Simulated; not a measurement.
Mulliken charges of C$_{2}$H$_{4}$FNOSi (`OC(F)=C=N[SiH3]`) from r2SCAN/def2-TZVPP (PBE0-D4/def2-TZVP geometry).

```tsv
atom	x (Å)	y (Å)	z (Å)	charge (e)
O1	-0.102	-2.304	-1.363	-0.308
C2	0.497	-1.100	-1.327	0.267
F3	1.698	-1.032	-1.934	-0.194
C4	0.034	-0.066	-0.666	0.060
N5	-0.438	0.906	-0.108	-0.291
Si6	-0.292	1.383	1.575	0.422
H7	-0.500	-2.446	-2.231	0.231
H8	0.535	0.433	2.365	-0.069
H9	-1.670	1.443	2.114	-0.060
H10	0.321	2.731	1.578	-0.059
```

Question: By hand: the dipole of these point charges (1 e Å = 4.8032 D).

Answer: Σ q r = (-0.230, 0.090, 0.198) e Å, of length 0.317 e Å = 1.52 D.

Question: How does the dipole of the full density compare? (Estimate.)

Answer: Computed: (-0.221, -0.012, 0.008) e Å, 1.06 D; the point charges give 1.43 times that, at 43° from its direction.

Point charges leave out the atoms' own dipoles, such as those of lone pairs, and Mulliken's split depends on the basis, so the two needn't agree.

Wall-clock times of runs on this molecule (10 atoms): PBE0-D4/def2-TZVPP single point, 2.4 s; PBE0-D4/def2-TZVP relaxation, 35 s. They ran on 4 threads of Arm Neoverse V2. The hosts were shared, and the program was a development build.
